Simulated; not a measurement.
`BOC[SiH](F)F` + `CN[SiH2]F` → `BN(C)[SiH2]F` + `OC[SiH](F)F`  (ligand exchange at a B–O bond)

Calculated with an electronic-structure code (gas phase, PBE0-D4/def2-TZVP geometries, no zero-point term in ΔE). CCSD(T)/CBS adds triple-zeta CCSD(T) − MP2 to the extrapolated MP2 energy (def2 sets, frozen cores). Functionals use def2-TZVPP. Each species was taken in one conformer, which may not be the lowest.

`BOC[SiH](F)F`:

```xyz
11

B    -1.740    0.994   -0.650
O    -0.422    1.022   -0.394
C     0.163    0.276    0.667
Si    1.332   -0.995   -0.049
F     1.891   -1.876    1.149
F     2.569   -0.275   -0.729
H    -2.472    0.336    0.041
H    -2.119    1.643   -1.579
H    -0.609   -0.214    1.274
H     0.708    0.967    1.319
H     0.700   -1.878   -1.047
```

`CN[SiH2]F`:

Z-matrix (Å, degrees):
```
C
N 1 1.449
H 1 1.096 2 112.9
H 1 1.094 2 111.2 3 122.0
H 1 1.092 2 109.4 3 -119.7
Si 2 1.693 1 125.5 3 98.3
H 2 1.007 1 113.9 3 -65.7
F 6 1.606 2 114.8 1 -76.1
H 6 1.481 2 108.5 1 41.1
H 6 1.480 2 108.0 1 165.7
```

`BN(C)[SiH2]F`:

```xyz
12

B     1.329    0.582    0.759
N     0.146    0.111    0.178
C    -1.161    0.355    0.785
Si    0.171   -0.800   -1.296
F    -0.588    0.020   -2.440
H     2.371    0.368    0.211
H     1.278    1.183    1.795
H    -1.032    0.871    1.736
H    -1.786    0.973    0.135
H    -1.690   -0.585    0.969
H     1.565   -1.027   -1.717
H    -0.603   -2.051   -1.115
```

`OC[SiH](F)F`:

Cartesian coordinates in Å:
```
O -0.038 1.456 -0.973
C 0.631 0.270 -0.571
Si -0.407 -0.779 0.572
F -1.661 -1.387 -0.186
F -0.976 0.200 1.694
H -0.317 1.934 -0.187
H 1.603 0.485 -0.101
H 0.853 -0.292 -1.484
H 0.312 -1.888 1.235
```

```json
{"species": "`BOC[SiH](F)F`", "PBE-D4 energy (Eh)": "-630.16354"}
{"species": "`CN[SiH2]F`", "PBE-D4 energy (Eh)": "-485.61194"}
{"species": "`BN(C)[SiH2]F`", "PBE-D4 energy (Eh)": "-511.04937"}
{"species": "`OC[SiH](F)F`", "PBE-D4 energy (Eh)": "-604.72171"}
```

(1) Work out ΔE.

Largest T1 diagnostic among the species: 0.013.

## Answers

(1) ΔE = (-511.04937) + (-604.72171) − (-630.16354) − (-485.61194) = 0.00440 Eh = +2.8 kcal/mol. CCSD(T)/CBS gives +3.1 kcal/mol.

In def2-TZVPP, CCSD(T) changes the Hartree–Fock value by −3.2 kcal/mol (the triples alone add −0.4 kcal/mol) and MP2 changes it by −3.5 kcal/mol. The D4 term adds −0.8 kcal/mol with B3LYP and −0.4 kcal/mol with PBE0; it sums over pairs of atoms, weighted by their polarisabilities, and B3LYP, whose exchange is more repulsive, gets the larger term.

B3LYP here is the variant with VWN-RPA as its local correlation; programs differ in this.

Wall times of runs on species here (9 to 12 atoms): PBE-D4/def2-TZVPP single point (4 runs), 1.5 to 3.2 s each on 2 to 4 threads; PBE0-D4/def2-TZVPP single point (4 runs), 1.6 to 3.2 s each on 2 to 4 threads; PBE0-D4/def2-TZVP relaxation (4 runs), 19 to 42 s each on 2 to 4 threads; CCSD(T)/def2-TZVPP single point (4 runs), 12 s to 2.9 min each on 2 to 4 threads, plus one NVIDIA H100 GPU for one of the runs; PBE0-D4/def2-TZVP vibrational analysis, 3.2 min on 2 threads. They ran on various AMD EPYC, Arm Neoverse and Intel Xeon processors. The hosts and some GPUs were shared, and the program was a development build.
